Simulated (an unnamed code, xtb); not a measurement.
## C2H8BSi+: which of two structures lies lower

Structure X: a singlet given by its coordinates. Structure Y: `C[B+]C[SiH3]`, a singlet. Both are isolated ions in the gas phase, relaxed with r2SCAN-D4/def2-SVP; the shapes shown needn't be the lowest conformers.

X (Å):

```yaml
atoms:
  - { symbol: C, position_ang: [0.4506, -1.3603, -1.7527] }
  - { symbol: C, position_ang: [-1.3258, -0.3933, 0.3605] }
  - { symbol: B, position_ang: [-0.0874, -0.8177, -0.4160] }
  - { symbol: Si, position_ang: [2.0451, -1.2024, -0.8258] }
  - { symbol: H, position_ang: [0.0967, -2.3734, -2.0114] }
  - { symbol: H, position_ang: [0.2828, -0.6965, -2.6184] }
  - { symbol: H, position_ang: [2.8699, 0.0104, -1.0054] }
  - { symbol: H, position_ang: [2.6041, -2.3858, -0.1398] }
  - { symbol: H, position_ang: [1.0250, -0.6431, 0.4098] }
  - { symbol: H, position_ang: [-2.2510, -0.5230, -0.2190] }
  - { symbol: H, position_ang: [-1.3992, -0.9522, 1.3123] }
  - { symbol: H, position_ang: [-1.2297, 0.6660, 0.6682] }
```

Close contacts (Å): C1–B3 1.54, C1–Si4 1.85, C2–B3 1.52, B3–Si4 2.21, C1–H5 1.10, C1–H6 1.10, C2–H10 1.10, C2–H11 1.11, C2–H12 1.11, B3–H9 1.40, Si4–H7 1.48, Si4–H8 1.48, Si4–H9 1.70.

Y (Å):

```tsv
atom	x (Å)	y (Å)	z (Å)
C	-1.3431	0.4488	1.3023
C	1.1655	0.9135	-0.1528
B	-0.1095	0.7154	0.5775
Si	-1.5181	-1.4434	1.8263
H	-2.2212	0.7032	0.6744
H	-1.3838	1.0562	2.2293
H	1.2901	1.9661	-0.4664
H	2.0213	0.6348	0.4918
H	1.1940	0.2716	-1.0541
H	-1.5004	-2.2307	0.5684
H	-2.8147	-1.5061	2.5409
H	-0.3528	-1.7485	2.6934
```

Q: Estimate E(Y) − E(X) at the level CCSD(T)/def2-SVP + ΔMP2/def2-TZVPP.

A: Calculated at CCSD(T)/def2-SVP + ΔMP2/def2-TZVPP: E(Y) − E(X) = −6.2 kcal/mol, so structure Y lies lower.

Level by level:

```json
{"level": "r2SCAN-D4/def2-SVP", "geometry": "r2SCAN-D4/def2-SVP", "E(Y) − E(X) (kcal/mol)": "−4.6", "departure from the last row (kcal/mol)": "+1.6", "job, with rough time for the two": "optimisation, 84 s"}
{"level": "HF/def2-SVP", "geometry": "r2SCAN-D4/def2-SVP", "E(Y) − E(X) (kcal/mol)": "−12.3", "departure from the last row (kcal/mol)": "−6.2", "job, with rough time for the two": "part of the CCSD(T) run"}
{"level": "MP2/def2-SVP", "geometry": "r2SCAN-D4/def2-SVP", "E(Y) − E(X) (kcal/mol)": "−5.9", "departure from the last row (kcal/mol)": "+0.3", "job, with rough time for the two": "part of the CCSD(T) run"}
{"level": "CCSD(T)/def2-SVP", "geometry": "r2SCAN-D4/def2-SVP", "E(Y) − E(X) (kcal/mol)": "−6.0", "departure from the last row (kcal/mol)": "+0.2", "job, with rough time for the two": "single point"}
{"level": "CCSD(T)/def2-SVP + ΔMP2/def2-TZVPP", "geometry": "r2SCAN-D4/def2-SVP", "E(Y) − E(X) (kcal/mol)": "−6.2", "departure from the last row (kcal/mol)": "", "job, with rough time for the two": "single point, 18 s"}
```

None of the levels shown reverses the order. The largest departure from CCSD(T)/def2-SVP + ΔMP2/def2-TZVPP is that of HF/def2-SVP, 6.2 kcal/mol. Levels run at GFN2-xTB geometries aren't shown. The last row adds to CCSD(T) the change of the MP2 difference between the two basis sets, here −0.2 kcal/mol.

With harmonic frequencies from r2SCAN-D4/def2-SVP (ideal gas, rigid rotor, one conformer each, 298.15 K, 1 atm): on the last row, ΔE + ΔZPE = −6.8 kcal/mol. A mode under 50 cm⁻¹ makes harmonic enthalpies and free energies unreliable, so none is given.

The correlated steps freeze 8 core orbitals. Programs: unnamed code; the last row on 2 threads of Arm Neoverse V2 on a shared host.

Hardware: 12 timed runs behind this (inputs of 12 atoms), on 2 threads of Arm Neoverse V2. The machines were shared with other jobs. The unnamed code was a development build.
